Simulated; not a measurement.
The numbers below are computed, except where a source is named.
Sm LII, 11 electrons, occupied as [Ne] 3s1 (the NIST ground configuration). Level of theory: non-relativistic Kohn-Sham, LDA (Slater exchange, Perdew-Wang correlation), spin-polarised, spherical densities, point nucleus; open shells are filled with parallel spins first (spin-orbit coupling, left out, can overturn this in heavy ions); relativity is left out, which matters for an element this heavy (a radial shooting solver on a logarithmic mesh with Libxc functionals).

Local quantities along the radius. ELF = 1/(1 + alpha^2) is the electron localisation function; alpha = (tau - tau_W)/tau_unif compares the Pauli kinetic energy density with that of the uniform gas (summed over spins).

```
   r/bohr * ELF (the largest magnitude, 1, reaches the edge; | marks zero)
0.0008095 |                                                      *
 0.001005 |                                                      *
 0.001247 |                                                      *
  0.00156 |                                                      *
 0.001936 |                                                      *
 0.002403 |                                                      *
 0.002982 |                                                      *
 0.003701 |                                                      *
  0.00463 |                                                      *
 0.005747 |                                                      *
 0.007132 |                                                      *
 0.008852 |                                                      *
  0.01099 |                                                      *
  0.01374 |                                                     *
  0.01706 |                                                   *
  0.02117 |                                            *
  0.02628 |                              *
  0.03287 |                  *
   0.0408 |                *
  0.05063 |                         *
  0.06284 |                                      *
  0.07799 |                                             *
  0.09758 |                                               *
   0.1211 |                                         *
   0.1503 |                  *
   0.1865 |      *
   0.2315 |                            *
   0.2896 |                                                    *
   0.3595 |                                                      *
   0.4461 |                                                      *
   0.5537 |                                                      *
   0.6872 |                                                      *
```

On this mesh the ELF has minima near r = 0.036, 0.19 bohr, which separate the shells, and maxima near 0.098 (0.87).

Self-consistent cycle (total energy in hartree, residual of the potential): 1: -7303.810664, 8e+01; 2: -7309.918990, 6e+01; 3: -7315.538572, 4e-01; 4: -7315.539776, 2e-01; 5: -7315.539821, 2e-03; 6: -7315.539821, 3e-05; 7: -7315.539821, 1e-05; 8: -7315.539821, 7e-06; 9: -7315.539821, 4e-06; 10: -7315.539821, 2e-06; 11: -7315.539821, 1e-06; 12: -7315.539821, 1e-09.

Run time: the calculation behind this took 0.09 s of wall time on one thread of Arm Neoverse N1. The host was shared, so the time is rough.
